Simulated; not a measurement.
Reactions of C4H10Si (`C=C([SiH3])CC`).

Gas-phase electronic energies from the program, PBE0-D4/def2-TZVP geometries. CCSD(T)/CBS adds triple-zeta CCSD(T) − MP2 to the extrapolated MP2 energy (def2 sets, frozen cores). This one scheme is used for every species. DFT in def2-TZVPP. Triplets are unrestricted, without spin–orbit coupling. For Se outer-core shells are correlated without core-valence functions, which leaves a few kJ/mol of doubt a bond. Scalar relativity is left out up to krypton. Each species was taken in one conformer, which may not be the lowest.

```json
{"reaction": "`C=C([SiH3])CC` → `C=C(C)[SiH3]` + `[CH2]` (triplet)", "PBE-D4 (kJ/mol)": "439", "HF/CBS(def2) (kJ/mol)": "284", "B2PLYP (kJ/mol)": "422", "CCSD(T)/CBS(def2) (kJ/mol)": "435"}
{"reaction": "`C=C([SiH3])CC` + `BN` → `BN[SiH3]` + `C=CCC`", "PBE-D4 (kJ/mol)": "-30", "HF/CBS(def2) (kJ/mol)": "-60", "B2PLYP (kJ/mol)": "-44", "CCSD(T)/CBS(def2) (kJ/mol)": "-41"}
{"reaction": "`C=C([SiH3])CC` + `CCCO` → `CCCO[SiH3]` + `C=CCC`", "PBE-D4 (kJ/mol)": "-79", "HF/CBS(def2) (kJ/mol)": "-116", "B2PLYP (kJ/mol)": "-98", "CCSD(T)/CBS(def2) (kJ/mol)": "-91"}
{"reaction": "`C=C([SiH3])CC` + H₂Se → `CC[SeH]` + `C=C[SiH3]`", "PBE-D4 (kJ/mol)": "13", "HF/CBS(def2) (kJ/mol)": "5", "B2PLYP (kJ/mol)": "7", "CCSD(T)/CBS(def2) (kJ/mol)": "11"}
{"reaction": "`C=C([SiH3])CC` → `C=CCC[SiH3]`", "PBE-D4 (kJ/mol)": "7", "HF/CBS(def2) (kJ/mol)": "6", "B2PLYP (kJ/mol)": "7", "CCSD(T)/CBS(def2) (kJ/mol)": "7"}
{"reaction": "`C=C([SiH3])CC` → `C[SiH]1CCC1`", "PBE-D4 (kJ/mol)": "-72", "HF/CBS(def2) (kJ/mol)": "-38", "B2PLYP (kJ/mol)": "-58", "CCSD(T)/CBS(def2) (kJ/mol)": "-63"}
{"reaction": "`C=C([SiH3])CC` + `N[SiH2]O[SiH3]` → `N[SiH]([SiH3])O[SiH3]` + `C=CCC`", "PBE-D4 (kJ/mol)": "-10", "HF/CBS(def2) (kJ/mol)": "9", "B2PLYP (kJ/mol)": "4", "CCSD(T)/CBS(def2) (kJ/mol)": "4"}
{"reaction": "`C=C([SiH3])CC` + H₂O → `C=C(O)[SiH3]` + `CC`", "PBE-D4 (kJ/mol)": "25", "HF/CBS(def2) (kJ/mol)": "25", "B2PLYP (kJ/mol)": "28", "CCSD(T)/CBS(def2) (kJ/mol)": "43"}
{"reaction": "`C=C([SiH3])CC` + HCl → `C=C(Cl)CC` + SiH₄", "PBE-D4 (kJ/mol)": "34", "HF/CBS(def2) (kJ/mol)": "38", "B2PLYP (kJ/mol)": "36", "CCSD(T)/CBS(def2) (kJ/mol)": "42"}
{"reaction": "`C=C([SiH3])CC` + `C=C[SiH](O)O` → `C=C[Si](O)(O)[SiH3]` + `C=CCC`", "PBE-D4 (kJ/mol)": "-9", "HF/CBS(def2) (kJ/mol)": "9", "B2PLYP (kJ/mol)": "4", "CCSD(T)/CBS(def2) (kJ/mol)": "6"}
```

Largest T1 diagnostic: 0.013, for `C=C(O)[SiH3]`.

Wall-clock times of runs on species here (2 to 15 atoms): PBE-D4/def2-TZVPP single point (23 runs), 0.25 to 3.6 s each on 2 to 4 threads, plus one NVIDIA H100 GPU for 2 of the runs; PBE0-D4/def2-TZVPP single point (23 runs), 0.2 to 3.8 s each on 2 to 4 threads, plus one NVIDIA H100 GPU for 2 of the runs; PBE0-D4/def2-TZVP relaxation (23 runs), 0.65 to 65 s each on 2 to 4 threads, plus one NVIDIA H100 GPU for 2 of the runs; CCSD(T)/def2-TZVPP single point (23 runs), 0.25 s to 14 min each on 2 to 4 threads, plus one NVIDIA H100 GPU for 2 of the runs; PBE0-D4/def2-TZVP vibrational analysis (18 runs), 0.8 s to 3 min each on 2 to 4 threads. They ran on various AMD EPYC, Arm Neoverse and Intel Xeon processors (where recorded). Some hosts and some GPUs were shared with other jobs. The program was a development build.
